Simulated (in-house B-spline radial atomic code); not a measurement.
Orbital energies and mean radii along the 54-electron series, configuration 1s2 2s2 2p6 3s2 3p6 3d10 4s2 4p6 4d10 4f5/2(6) 4f7/2(2). The effective charge is n√(-2ε), a non-relativistic measure. Computed with a radial B-spline atomic code at the basis-set limit: Dirac-Hartree-Fock, jj configuration that fills j = l - 1/2 first, finite nuclei.

For ions that NIST doesn't list, the configuration is carried over from the isoelectronic series.

```csv
ion,Z,energy of 3d5/2 (Eh),mean radius of 3d5/2 (bohr),energy of 4p3/2 (Eh),mean radius of 4p3/2 (bohr),energy of 4d3/2 (Eh),mean radius of 4d3/2 (bohr),effective charge of 3d5/2
Ac35+,89,-164.88,0.14544,-76.03,0.35546,-67.245,0.34808,54.478
Th36+,90,-170.93,0.14344,-79.32,0.34962,-70.351,0.34186,55.468
Pa37+,91,-177.09,0.14149,-82.68,0.34396,-73.525,0.33585,56.458
U38+,92,-183.36,0.13958,-86.109,0.33846,-76.768,0.33004,57.449
Np39+,93,-189.73,0.13773,-89.608,0.33313,-80.08,0.32442,58.44
Pu40+,94,-196.22,0.13593,-93.177,0.32795,-83.461,0.31898,59.431
Am41+,95,-202.82,0.13417,-96.815,0.32292,-86.91,0.31371,60.422
Cm42+,96,-209.53,0.13245,-100.52,0.31803,-90.43,0.3086,61.413
Bk43+,97,-216.35,0.13077,-104.3,0.31328,-94.018,0.30364,62.405
Cf44+,98,?,?,?,?,?,?,?
Es45+,99,?,?,?,?,?,?,?
Fm46+,100,-237.48,0.12599,-116.06,0.29978,-105.2,0.28963,65.38
Md47+,101,-244.74,0.12446,-120.13,0.29551,-109.07,0.28523,66.372
No48+,102,-252.11,0.12298,-124.26,0.29135,-113.01,0.28094,67.364
Lr49+,103,-259.59,0.12152,-128.46,0.2873,-117.02,0.27678,68.356
Rf50+,104,?,?,?,?,?,?,?
Db51+,105,-274.87,0.11872,-137.09,0.27951,-125.25,0.26878,70.34
Sg52+,106,-282.68,0.11736,-141.51,0.27575,-129.47,0.26494,71.332
Bh53+,107,-290.6,0.11603,-146,0.27209,-133.77,0.2612,72.324
Hs54+,108,-298.62,0.11473,-150.56,0.26851,-138.13,0.25756,73.316
```

Fill in the row of Cf44+.

energy of 3d5/2 (Eh): -223.29; mean radius of 3d5/2 (bohr): 0.12914; energy of 4p3/2 (Eh): -108.15; mean radius of 4p3/2 (bohr): 0.30866; energy of 4d3/2 (Eh): -97.677; mean radius of 4d3/2 (bohr): 0.29883; effective charge of 3d5/2: 63.397.

Fill in the row of Es45+.

energy of 3d5/2 (Eh): -230.33; mean radius of 3d5/2 (bohr): 0.12754; energy of 4p3/2 (Eh): -112.07; mean radius of 4p3/2 (bohr): 0.30416; energy of 4d3/2 (Eh): -101.41; mean radius of 4d3/2 (bohr): 0.29416; effective charge of 3d5/2: 64.388.

Fill in the row of Rf50+.

energy of 3d5/2 (Eh): -267.18; mean radius of 3d5/2 (bohr): 0.1201; energy of 4p3/2 (Eh): -132.74; mean radius of 4p3/2 (bohr): 0.28336; energy of 4d3/2 (Eh): -121.1; mean radius of 4d3/2 (bohr): 0.27273; effective charge of 3d5/2: 69.348.

How does the screening of 3d5/2 change?

Z less the effective charge goes from 34.52 at Z = 89 to 34.68 at Z = 108; as the effective charge is taken from the energy by the non-relativistic formula, relativistic binding enters this too.

Run times: 20 timed runs behind this took 0.54 to 0.96 s of wall time each (median 0.82 s), on one thread (processor not recorded).
